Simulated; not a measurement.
Results of a calculation; reference values are marked as such.
Trend from Th2+ to No2+: ionisation energy by Delta-SCF between NIST ground configurations, and size. Level of theory: scalar-relativistic Kohn-Sham, SCAN, spin-polarised, spherical densities, finite nucleus; open shells are filled with parallel spins first (spin-orbit coupling, left out, can overturn this in heavy ions); meta-GGA in the generalised Kohn-Sham scheme; Fermi nuclear charge, rms radius of each element as measured or else 0.836 A^(1/3) + 0.57 fm (a radial shooting solver on a logarithmic mesh with Libxc functionals).

| species | configuration | IE (eV) | NIST (eV) | kind | outermost | <r> outermost (bohr) | r at 0.001 e/bohr^3 (bohr) |
|---|---|---|---|---|---|---|---|
| Th2+ | [Rn] 5f1 6d1 | 17.586 | 18.32 | semi-emp. | 6d | 2.84 | 4.12 |
| Pa2+ | [Rn] 5f2 6d1 | 18.150 | 18.6 | semi-emp. | 6d | 2.76 | 4.07 |
| U2+ | [Rn] 5f4 | 20.106 | 19.8 | exp. | 6p | 1.84 | 3.81 |
| Np2+ | [Rn] 5f5 | 21.478 | 19.7 | semi-emp. | 6p | 1.81 | 3.76 |
| Pu2+ | [Rn] 5f6 | 22.765 | 21.1 | semi-emp. | 6p | 1.78 | 3.71 |
| Am2+ | [Rn] 5f7 | 24.006 | 21.7 | semi-emp. | 6p | 1.75 | 3.66 |
| Cm2+ | [Rn] 5f8 | 20.667 | 20.1 | semi-emp. | 6p | 1.71 | 3.63 |
| Bk2+ | [Rn] 5f9 | 22.320 | 21.6 | semi-emp. | 6p | 1.68 | 3.59 |
| Cf2+ | [Rn] 5f10 | 23.844 | 22.4 | semi-emp. | 6p | 1.66 | 3.56 |
| Es2+ | [Rn] 5f11 | 25.207 | 22.7 | semi-emp. | 6p | 1.63 | 3.52 |
| Fm2+ | [Rn] 5f12 | 26.426 | 23.2 | semi-emp. | 6p | 1.61 | 3.49 |
| Md2+ | [Rn] 5f13 | 27.577 | 24.3 | semi-emp. | 6p | 1.58 | 3.45 |
| No2+ | [Rn] 5f14 | 28.701 | 25.8 | semi-emp. | 6p | 1.56 | 3.42 |

Reference values: NIST Atomic Spectra Database (exp. = measured, semi-emp. = semi-empirical, theory = theoretical value adopted there). Open shells are spherical and high-spin; term and fine-structure splittings are not resolved. Spin-orbit splitting is averaged out at the scalar-relativistic level.

Time and hardware: 26 timed runs behind this needed 0.41 to 0.49 s of wall time each (median 0.44 s), on one thread (processor not recorded).
